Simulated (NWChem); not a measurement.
|  | SMILES | formula | geometry optimised at |
|---|---|---|---|
| A | [Si](N)C | CH5NSi, singlet | B3LYP/6-31G* (spherical d) |
| B | [CH3][Ge][SH] | CH4GeS, singlet | B3LYP/6-31G* (spherical d) |
| C | C[SiH](N)F | CH6FNSi | PBE0/def2-SVP |
| D | [OH][Be][Cl] | BeHOCl | PBE0-D3(BJ)/def2-TZVP |

### Question
Rank by static isotropic polarisability, lowest first, as NWChem gives it at PBE/aug-cc-pVDZ. Flexible species stand in one conformer each, which need not be the lowest.

### Answer
D (33.6 bohr³), C (50.8 bohr³), A (61.3 bohr³), B (75.5 bohr³)
